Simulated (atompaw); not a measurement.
PBE PAW (atompaw) dataset for Cl (Z = 17), scalar-relativistic all-electron reference.

The input file (atompaw 4.2.0.5):

```
Cl 17
GGA-PBE scalarrelativistic loggrid 1500 logderivrange -5 5 251
3 3 0 0 0 0
3 1 3
0 0 0
c
c
v
c
v
2
1.70 1.35 1.50 1.25
y
0.25
n
y
-2
n
y
0.25
n
custom rrkj vanderbiltortho sinc
bessel
1.70
1.70
1.70
1.70
1.70
PWSCFOUT
UPFDX 0.0125d0 UPFXMIN -7.d0 UPFZMESH 17.d0
END
```

Command:

```bash
atompaw < Cl.input > Cl.log
```

Resulting log (summary file):

```
Completed calculations for Cl (AE)

 Exchange-correlation type: GGA, Perdew-Burke-Ernzerhof

 Radial integration grid is logarithmic
 r0 =   4.7245608E-04 h =   8.0317534E-03   n =      1500 rmax =   8.0000000E+01

 Scalar relativistic calculation

 AEatom converged in  21 iterations
   nz     =  17.00
   delta  =       1.142138071617E-17

 All Electron Orbital energies:
  n  l      occupancy      energy
  1  0      2.0000000E+00 -2.0432577E+02
  2  0      2.0000000E+00 -2.0622653E+01
  3  0      2.0000000E+00 -3.3013264E+00
  2  1      6.0000000E+00 -1.6140702E+01
  3  1      3.0000000E+00 -2.3287904E+00

 Total energy
   Total                    :     -919.97652563170732

 ---
 Completed calculations for Cl (SC)

 Exchange-correlation type: GGA, Perdew-Burke-Ernzerhof

 Radial integration grid is logarithmic
 r0 =   4.7245608E-04 h =   8.0317534E-03   n =      1500 rmax =   8.0000000E+01

 Scalar relativistic calculation

 SCatom converged in   1 iterations
   nz     =  17.00
   delta  =       1.699391081061E-18

 Valence Electron Orbital energies:
  n  l      occupancy      energy
   3  0      2.0000000E+00 -3.3013264E+00
   3  1      3.0000000E+00 -2.3287904E+00

 Total energy
   Total                    :     -919.97652563183135
   Valence                  :      -76.33580283142889

 PAW parameters:
       lmax =            2
         rc =    1.7066730390553939
        irc =         1021
   rc_shape =    1.3519559918365625
    rc_vloc =    1.5008023540904192
    rc_core =    1.2576444026125246
   Vloc: truncated form - Vps(r)=A.sin(qr)/r for r<rc
   Projector type: RRKJ pseudization + Vanderbilt ortho.
   Sinc^2 compensation charge shape zeroed at   1.3520E+00

 Number of basis functions     5
 No.   n  nodes  l      Energy         Cp coeff         Occ
  1    3    2    0   -0.3301326E+01  0.6051055E+01  0.2000000E+01
  2  999    3    0    0.2500000E+00  0.2339639E+00  0.0000000E+00
  3    3    1    1   -0.2328790E+01  0.2300898E+03  0.3000000E+01
  4  999    2    1   -0.2000000E+01  0.7003359E+02  0.0000000E+00
  5  999    0    2    0.2500000E+00 -0.2970834E+00  0.0000000E+00

 Eigenvalues of overlap operator (in the basis of projectors):
    1        3.73932605E-02
    2        4.68501588E-01
    3        1.19730572E+00
    4        8.08642801E+00
    5        2.31919261E+03

 Orbital leakage outside PAW augmentation regions
   orb  is_core?  %out_of_sphere
   1 0    T           0.00
   2 0    T           0.00
   3 0    F          27.52
   2 1    T           0.01
   3 1    F          38.35

 Summary of PAW energies
   Total valence energy     :    -76.33585433146186
   Smooth energy            :     43.38968671532663
   One center               :   -119.72554104678849
   Smooth kinetic           :     11.07670929280188
   Vloc energy              :      8.67815935040647
   Smooth exch-corr         :     -6.06857813981927
   One-center xc            :    -48.49763093322598

  Detected negative values for pseudo core + nhat
    which may cause trouble
  Please try reducing rc_core and or adjusting compensation charge shape
```

The run took about 0.49 s on one core of a shared server CPU.
